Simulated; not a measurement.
The numbers below are computed, except where a source is named.
Task: Md4+, configuration [Rn] 5f11 (the NIST ground configuration). Code: a radial shooting solver on a logarithmic mesh with Libxc functionals. Model: Dirac Kohn-Sham, LDA (Slater exchange, Perdew-Wang correlation), spin-unpolarised, spherical densities, finite nucleus; open shells are shared between the two j in proportion to 2j + 1; Fermi nuclear charge, rms radius 5.89 fm (estimated from 0.836 A^(1/3) + 0.57 fm). Some entries of the table are withheld. Estimate them.

| orbital | occ. | eigenvalue (eV) | r(max) (bohr) | <1/r> (bohr^-1) |
|---|---|---|---|---|
| 1s1/2 | 2 | (1) | 0.006785 | 146.2 |
| 2s1/2 | 2 | (2) | 0.04186 | 37.86 |
| 2p1/2 | 2 | -27406.70 | 0.02892 | 37.97 |
| 2p3/2 | 4 | -21255.01 | 0.03910 | 25.41 |
| 3s1/2 | 2 | -7376.870 | 0.1189 | 13.60 |
| 3p1/2 | 2 | -6969.168 | 0.1092 | (3) |
| 3p3/2 | 4 | -5517.677 | 0.1292 | (4) |
| 3d3/2 | 4 | -4872.723 | 0.09854 | 10.11 |
| 3d5/2 | 6 | -4595.808 | 0.1037 | 9.508 |
| 4s1/2 | 2 | -2010.612 | 0.2635 | 5.837 |
| 4p1/2 | 2 | -1819.315 | 0.2583 | 5.738 |
| 4p3/2 | 4 | -1423.232 | 0.2961 | 4.590 |
| 4d3/2 | 4 | -1120.356 | 0.2825 | (5) |
| 4d5/2 | 6 | -1050.427 | 0.2928 | (6) |
| 4f5/2 | 6 | -650.9225 | 0.2435 | 3.974 |
| 4f7/2 | 8 | -631.3713 | 0.2479 | 3.894 |
| 5s1/2 | 2 | -501.2735 | 0.5341 | 2.663 |
| 5p1/2 | 2 | -421.2661 | 0.5439 | 2.554 |
| 5p3/2 | 4 | -316.8854 | 0.6187 | 2.111 |
| 5d3/2 | 4 | -199.4427 | 0.6529 | 1.895 |
| 5d5/2 | 6 | -183.9771 | 0.6761 | 1.809 |
| 6s1/2 | 2 | (7) | 1.109 | 1.127 |
| 6p1/2 | 2 | -82.6358 | 1.191 | 1.015 |
| 6p3/2 | 4 | -64.7505 | 1.392 | 0.8345 |
| 5f5/2 | 4.71429 | -53.9649 | 0.7879 | 1.335 |
| 5f7/2 | 6.28571 | -51.5637 | 0.8039 | 1.298 |

Result: 
(1) 1s1/2 eigenvalue (eV): -145709.5
(2) 2s1/2 eigenvalue (eV): -28271.49
(3) 3p1/2 <1/r> (bohr^-1): 13.54
(4) 3p3/2 <1/r> (bohr^-1): 10.20
(5) 4d3/2 <1/r> (bohr^-1): 4.420
(6) 4d5/2 <1/r> (bohr^-1): 4.207
(7) 6s1/2 eigenvalue (eV): -107.5510

The run behind this took 0.21 s of wall time on one thread (processor not recorded).
